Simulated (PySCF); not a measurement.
The aim was a calculation of boron oxyfluoride (BFO), singlet, at a GFN2-xTB geometry with MP2/6-31G** (PySCF).

PySCF was given this input:
```python
from pyscf import gto, scf, mp

mol = gto.Mole()
mol.atom = '''
F    -0.00000000   -0.00000000   -1.18925373
B     0.00000000    0.00000000    0.09250195
O     0.00000000    0.00000000    1.28009672
O     0.00000000    0.00000000    1.28009672
'''
mol.basis = '6-31g**'
mol.charge = 0
mol.spin = 0
mol.verbose = 4
mol.build()

mf = scf.RHF(mol)
mf.kernel()

pt = mp.MP2(mf)
pt.kernel()
print('E(MP2) = %.10f' % pt.e_tot)
```

The log (banner, timings and long lists left out):

```
PySCF version 2.14.0

[INPUT] verbose = 4
[INPUT] num. atoms = 4
[INPUT] num. electrons = 30
[INPUT] charge = 0
[INPUT] spin (= nelec alpha-beta = 2S) = 0
[INPUT] symmetry False subgroup None
[INPUT] Mole.unit = angstrom
[INPUT] Symbol           X                Y                Z      unit          X                Y                Z       unit  Magmom
[INPUT]  1 F      0.000000000000   0.000000000000  -1.189253730000 AA    0.000000000000   0.000000000000  -2.247363842317 Bohr   0.0
[INPUT]  2 B      0.000000000000   0.000000000000   0.092501950000 AA    0.000000000000   0.000000000000   0.174803351488 Bohr   0.0
[INPUT]  3 O      0.000000000000   0.000000000000   1.280096720000 AA    0.000000000000   0.000000000000   2.419032213754 Bohr   0.0
[INPUT]  4 O      0.000000000000   0.000000000000   1.280096720000 AA    0.000000000000   0.000000000000   2.419032213754 Bohr   0.0

WARN: Atoms [2 3] have the same coordinates

WARN: Atoms [3 2] have the same coordinates

Traceback (most recent call last):
  File "input.py", line 14, in <module>
  File "site-packages/pyscf/gto/mole.py", line 2624, in build
  File "site-packages/pyscf/gto/mole.py", line 2854, in dump_input
  File "site-packages/pyscf/gto/mole.py", line 2440, in enuc
  File "site-packages/pyscf/gto/mole.py", line 1545, in classical_coulomb_energy
RuntimeError: Ill geometry
```

Task: Find the mistake and give the fix.

Result: The line of atom 3 was pasted twice. The program stops before any SCF cycle: `RuntimeError: Ill geometry`. Mend: delete the second copy.
```diff
 mol.atom = '''
-F    -0.00000000   -0.00000000   -1.18925373
-B     0.00000000    0.00000000    0.09250195
-O     0.00000000    0.00000000    1.28009672
-O     0.00000000    0.00000000    1.28009672
+    F    -0.000000   -0.000000   -1.189254
+    B     0.000000    0.000000    0.092502
+    O     0.000000    0.000000    1.280097
 '''
```
The mended run converges to -199.49776 Eh.
